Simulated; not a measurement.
CH$_{3}$AlO$_{2}$, SMILES `O=[CH][AlH][OH]`, relaxed with RKS PBE0-D4/def2-TZVP from a PBE-D4/def2-SVP geometry. The force threshold is 0.005 eV/Å; the program also tests the step.

Charge 0, multiplicity 1.

Start:

```xyz
7

O    -0.586   -1.013    2.122
C    -0.898   -0.596    1.013
Al    0.581    0.159   -0.153
O     0.102    0.764   -1.690
H    -1.993   -0.648    0.690
H     2.092    0.178    0.363
H     0.701    1.156   -2.346
```

| step | energy (eV) | largest force (eV/Å) | largest move (Å) |
| --- | --- | --- | --- |
| 1 | -11770.8616 | 0.952 | 0.000 |
| 2 | -11770.8949 | 0.283 | 0.030 |
| 3 | -11770.8987 | 0.057 | 0.011 |
| 4 | -11770.8988 | 0.025 | 0.003 |
| 5 | -11770.8988 | 0.022 | 0.004 |
| 6 | -11770.8989 | 0.008 | 0.008 |
| 7 | -11770.8989 | 0.001 | 0.002 |

End:

```xyz
7

O    -0.591   -1.014    2.092
C    -0.893   -0.588    0.998
Al    0.581    0.162   -0.152
O     0.104    0.751   -1.666
H    -1.968   -0.634    0.691
H     2.077    0.187    0.353
H     0.689    1.135   -2.317
```

Hardware: 2 threads of an Arm Neoverse V1 on a shared host. Wall time 21 s, peak host memory 0.27 GiB.
